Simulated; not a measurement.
# CH3CaMgS−: which of two structures lies lower

We compare X, a singlet given by its coordinates, with Y, a triplet given by its coordinates. Both are isolated ions in the gas phase, relaxed with B3LYP-D3(BJ)/def2-SVPD.

X (Å):

```xyz
7

C    -1.3363   -1.5543    2.7189
Ca   -1.4961   -1.4054    0.2528
Mg   -0.9990   -1.0335   -2.9293
S    -3.0372   -1.6381   -1.7947
H    -0.6391   -2.3404    3.0778
H    -0.9878   -0.6193    3.2060
H    -2.3085   -1.7875    3.2004
```

Close contacts (Å): C1–Ca2 2.48, Ca2–Mg3 3.24, Ca2–S4 2.57, Mg3–S4 2.41, C1–H5 1.11, C1–H6 1.11, C1–H7 1.11.

Y (Å):

| atom | x (Å) | y (Å) | z (Å) |
| --- | --- | --- | --- |
| C | -1.3732 | -1.5679 | 2.7739 |
| Ca | -0.9298 | -1.2725 | 0.3816 |
| Mg | -1.4712 | -1.1144 | -3.4600 |
| S | -2.7183 | -1.5705 | -1.5763 |
| H | -0.7673 | -2.3860 | 3.2187 |
| H | -1.1173 | -0.6632 | 3.3658 |
| H | -2.4269 | -1.8040 | 3.0283 |

Close contacts (Å): C1–Ca2 2.45, Ca2–S4 2.67, Mg3–S4 2.30, C1–H5 1.11, C1–H6 1.11, C1–H7 1.11.

Question: Estimate which is lower in electronic energy at CCSD(T)/def2-SVPD + ΔMP2/def2-TZVPPD, and by roughly how much.

Answer: The CCSD(T)/def2-SVPD + ΔMP2/def2-TZVPPD calculation puts structure X lower, by 19.8 kcal/mol.

Level by level:

| level | geometry | E(Y) − E(X) (kcal/mol) | departure from the last row (kcal/mol) | job, with rough time for the two |
| --- | --- | --- | --- | --- |
| B3LYP-D3(BJ)/def2-SVPD | B3LYP-D3(BJ)/def2-SVPD | +18.1 | −1.7 | optimisation, 1.8 min |
| HF/def2-SVPD | B3LYP-D3(BJ)/def2-SVPD | 0.0 | −19.8 | part of the CCSD(T) run |
| MP2/def2-SVPD | B3LYP-D3(BJ)/def2-SVPD | +14.1 | −5.7 | part of the CCSD(T) run |
| CCSD(T)/def2-SVPD | B3LYP-D3(BJ)/def2-SVPD | +18.2 | −1.6 | single point |
| CCSD(T)/def2-SVPD + ΔMP2/def2-TZVPPD | B3LYP-D3(BJ)/def2-SVPD | +19.8 |  | single point, 2.1 min |

HF/def2-SVPD finds them nearly level. The largest departure from CCSD(T)/def2-SVPD + ΔMP2/def2-TZVPPD is that of HF/def2-SVPD, 19.8 kcal/mol. A small imaginary or near-zero mode remains, so no thermal terms are given. Levels run at GFN2-xTB geometries aren't shown. The last row adds to CCSD(T) the change of the MP2 difference between the two basis sets, here +1.6 kcal/mol. The triplet state of Y needn't be its ground state.

Open shells are spin-unrestricted. The correlated steps freeze 12 core orbitals; the last core shell of Ca and Mg is correlated, in a basis made for valence electrons. Programs: an electronic-structure code; the last row on 2 threads of Arm Neoverse V2 on a shared host.

Time and hardware: 10 timed runs behind this (inputs of 7 atoms) took 5.7 s to 2.4 min of wall time each (median 45 s), on 2 threads of Arm Neoverse V2. Launch command: `dft run input.yaml --threads 2 --pin off --max-ram 4350MiB --events-out events.jsonl --progress --plain --runs-dir runs`. The machines were shared, so the times are rough. The program was a development build.
